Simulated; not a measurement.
## Reading a saddle point

A first-order saddle point of C₂H₅BO₂, singlet, PBE0-D4/def2-TZVP, with one imaginary mode of 448i cm⁻¹:

B1  (-1.009, 0.263, -0.197)
C2  (0.430, -0.761, -0.201)
H3  (-1.822, -0.278, 0.490)
H4  (-1.254, 0.525, -1.337)
O5  (-0.460, 1.540, 0.535)
C6  (0.632, 0.970, 0.623)
O7  (1.730, 1.066, 1.005)
H8  (0.765, -1.288, 0.690)
H9  (1.254, -0.593, -0.892)
H10  (-0.265, -1.442, -0.715)
(Å)

Program: an electronic-structure code. Basis: def2-TZVPP and def2-QZVPP. Cores are frozen in the correlated methods. Extrapolation: Hartree–Fock as exp(−7.88 √X), correlation as X^−2.97.

Task: Which contacts change along the imaginary mode, and what lies on either side? (Judge from chemistry; the calculation decides.)

Result: The calculation gives: The step is CH₅B ([BH2][CH3]) + CO₂ → C₂H₅BO₂ ([BH2][O][C]([CH3])[O]), with the molecules in contact on both sides. Shortening one way: B1–O5, C2–C6; lengthening the same way: B1–C2.
```tsv
pair	one side (Å)	saddle (Å)	other side (Å)
B1–O5	2.71	1.57	1.36
C2–C6	3.31	1.93	1.49
B1–C2	1.55	1.77	3.62
```

Task: Which side is lower, and how far does the saddle lie above each? (Judge from chemistry; the value comes from the calculation.)

Result: The calculation gives: The side with B1–O5, C2–C6 short is lower by 0.804 eV; the saddle lies 2.062 eV above it and 1.258 eV above the other (CCSD(T) at an estimated basis limit (MP2 extrapolated from triple and quadruple zeta, plus CCSD(T) − MP2 in triple zeta); electronic energies).

The T1 diagnostic stays at or below 0.017.

Labels in which every atom is bracketed show which atoms are joined, not bond orders.

For scale, one of the runs: CCSD(T)/def2-TZVPP, 225 basis functions, launched by `dft run in.yaml --threads 4 --pin off --events-out ev --progress --plain --max-ram 9574MiB`. The run took 100 s on 4 CPU threads of an Intel Xeon (shared host), with 4 GiB of host memory at its peak.
